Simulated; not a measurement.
All-electron atom: Po LXXXIII in [He] (the NIST ground configuration).

All-electron calculation, Dirac Kohn-Sham, PBE, spin-unpolarised, spherical densities, finite nucleus; Fermi nuclear charge, rms radius 5.5628 fm. Program: a radial shooting solver on a logarithmic mesh with Libxc functionals.

Energy parts (eV):
part                      energy
total                 -212663.99
kinetic                268012.25
electron-nucleus      -482358.04
Hartree                  3361.69
exchange-correlation    -1679.89

Orbitals (lengths in bohr, moments of r in powers of bohr; r(max) is where P^2 peaks):
| orbital | occ. | eigenvalue (eV) | r(max) | <r^2> |
|---|---|---|---|---|
| 1s1/2 | 2 | -104877.2 | 0.009455 | 0.0003319 |
| 2s1/2 | 0 | -26583.41 | 0.05377 | 0.004551 |
| 2p1/2 | 0 | -26420.84 | 0.03869 | 0.003107 |
| 2p3/2 | 0 | -23615.67 | 0.04610 | 0.004097 |

The highest occupied level is 1s1/2 at -104877 eV. The electron density at the nucleus is 2.648e+06 e/bohr^3. Summed over all electrons, <r^2> = 0.0006639 bohr^2, which gives a Langevin (diamagnetic) susceptibility term of -0.000526 x 10^-6 cm^3/mol. The density falls to 0.001 e/bohr^3 at r = 0.11 bohr.

Cost: the calculation behind this took 0.03 s on one thread (processor not recorded).
